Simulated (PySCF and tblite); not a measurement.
Results of a calculation; reference values are marked as such.
5 regioisomers of C₉H₁₆OSi:

| isomer | SMILES |
| --- | --- |
| A | [CH3:1][Si:2]([CH3:3])([CH3:4])[C@@H:5]1[CH2:6][CH2:7][CH:8]=[CH:9][C:10]1=[O:11] |
| B | [CH3:1][Si:2]([CH3:3])([CH3:4])[C@@H:5]1[CH:6]=[CH:7][C:8](=[O:9])[CH2:10][CH2:11]1 |
| C | [CH3:1][Si:2]([CH3:3])([CH3:4])[C:5]1=[CH:6][C:7](=[O:8])[CH2:9][CH2:10][CH2:11]1 |
| D | [CH3:1][Si:2]([CH3:3])([CH3:4])[C@@H:5]1[CH2:6][CH:7]=[CH:8][C:9](=[O:10])[CH2:11]1 |
| E | [CH3:1][Si:2]([CH3:3])([CH3:4])[C:5]1=[CH:6][CH2:7][CH2:8][CH2:9][C:10]1=[O:11] |

Protocol: conformer search, at most 4 conformers an isomer, GFN2-xTB geometries, energies CAM-B3LYP/6-31G* (D3(BJ) added where defined), weights at 298.15 K with GFN2-xTB thermal terms. Programs: PySCF with density fitting and tblite.

Task: Rank the isomers by free energy at 298.15 K.

Result: 
| isomer | ΔG (kcal/mol) | ΔE, lowest conformer | conformers | largest weight % | rms dipole (D) |
| --- | --- | --- | --- | --- | --- |
| E | 0.0 | 0.0 | 1 | 100 | 3.26 |
| C | 2.6 | 2.9 | 1 | 100 | 3.97 |
| A | 3.8 | 3.5 | 2 | 55 | 3.39 |
| B | 5.9 | 5.8 | 2 | 52 | 4.37 |
| D | 6.9 | 7.2 | 2 | 91 | 3.88 |

ΔG is for one enantiomer.

The search found a single conformer for at least one isomer; other rotamers may be missing.

Timing: the calculation behind this (27 atoms in its input) took 11 min of wall time on one thread of Arm Neoverse V1, with a peak memory of 1.1 GiB. The host was shared with other jobs, which can slow a run.
